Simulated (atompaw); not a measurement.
## Plane-wave convergence, PAW (atompaw) potential for Sb (Z = 51)

```json
{
  "Element": "Sb (Z = 51)",
  "Generator": "atompaw 4.2.0.5",
  "Type": "PAW",
  "Functional": "LDA (PW92)",
  "Relativity": "scalar-relativistic",
  "Frozen core": "[Ar] 3d10",
  "Valence charge": "23",
  "Reference configuration": "4s2 4p6 4d10 5s2 5p3",
  "Partial waves": "4s (bound); 5s (bound); 4p (bound); 5p (bound); 4d (bound); 4d channel at 1.55 Ry; 4f channel at 0.05 Ry",
  "Local potential": "troulliermartins scheme with l = 4 at 0 Ry, radius 1.30 bohr",
  "Core correction": "smooth core density matched at 1.60 bohr",
  "Augmentation charge": "besselshape compensation charge, radius 1.65 bohr; PAW radius 1.70 bohr; waves and projectors: bloechl"
}
```

The pseudo-atom Hamiltonian at the reference potential is diagonalised in spherical Bessel functions j_l(qr) that vanish at 20 bohr, with q² up to the cutoff. All-electron valence levels (Ry): 4s -10.9142, 5s -0.9618, 4p -7.4679, 5p -0.3670, 4d -2.4665.

Q: How do the lowest levels (Ry) of each channel move with the cutoff, and are there ghosts?

A:

```tsv
cutoff (Ry)	s #1	s #2	s #3	p #1	p #2	p #3	d #1	f #1	Σ f·Δε (mRy)
8	-3.9219	-0.4611	0.0016	-1.8931	-0.0420	0.0647	-0.0630	0.1107	73444.2
12	-6.0687	-0.7530	-0.0204	-2.6776	-0.0883	0.0526	-0.2542	0.1107	61809.8
21	-9.5999	-0.9307	-0.0330	-4.7160	-0.2215	0.0362	-0.8480	0.1107	35823.0
30	-10.5612	-0.9506	-0.0345	-6.3438	-0.3109	0.0297	-1.3980	0.1107	18325.8
45	-10.8846	-0.9593	-0.0353	-7.2754	-0.3550	0.0269	-2.1075	0.1107	4844.2
55	-10.8945	-0.9608	-0.0355	-7.4093	-0.3624	0.0265	-2.3317	0.1107	1754.3
70	-10.8978	-0.9610	-0.0355	-7.4617	-0.3663	0.0262	-2.4382	0.1107	356.7
100	-10.9107	-0.9615	-0.0356	-7.4658	-0.3668	0.0262	-2.4659	0.1107	26.3
120	-10.9135	-0.9617	-0.0356	-7.4669	-0.3669	0.0262	-2.4662	0.1107	10.5
180	-10.9142	-0.9618	-0.0356	-7.4679	-0.3669	0.0262	-2.4665	0.1107	0.3
230	-10.9142	-0.9618	-0.0356	-7.4679	-0.3669	0.0262	-2.4665	0.1107	0.0
400	-10.9142	-0.9618	-0.0356	-7.4679	-0.3669	0.0262	-2.4665	0.1107	0.0
```

Result: no extra level below or beside the all-electron valence levels (s, p, d, f tested); 10 mRy is reached at 140 Ry and 1 mRy at 180 Ry.

Time and hardware: the atompaw run behind this needed 2.2 s (wall time) on one thread (processor not recorded).
